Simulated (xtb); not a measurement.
HCl₃HfO (SMILES [OH][Hf]([Cl])([Cl])[Cl]), singlet, geometry from GFN2-xTB (such geometries of metal compounds can be far from the true shape).

The xtb input:
```
$ xtb mol.xyz --gfn 2 --json

# file mol.xyz
6

Hf    -0.14925711     0.14034048     0.03130687
Cl     1.67998636     1.13370639    -0.80467477
Cl     0.56239264    -0.67929444     1.99434686
Cl    -0.64878279    -1.60501277    -1.29865558
O     -1.72626897     1.07595861     0.00766214
H     -2.53447159     0.84803059    -0.46267216
```

Estimate the partial charges in atom order that xtb with GFN2-xTB returns for this input.

Hf1 1.06, Cl2 -0.28, Cl3 -0.28, Cl4 -0.28, O5 -0.58, H6 0.35

Estimate the HOMO-LUMO gap that GFN2-xTB returns for this input.

3.25 eV

What is the computed dipole moment (GFN2-xTB)?

2.75 D
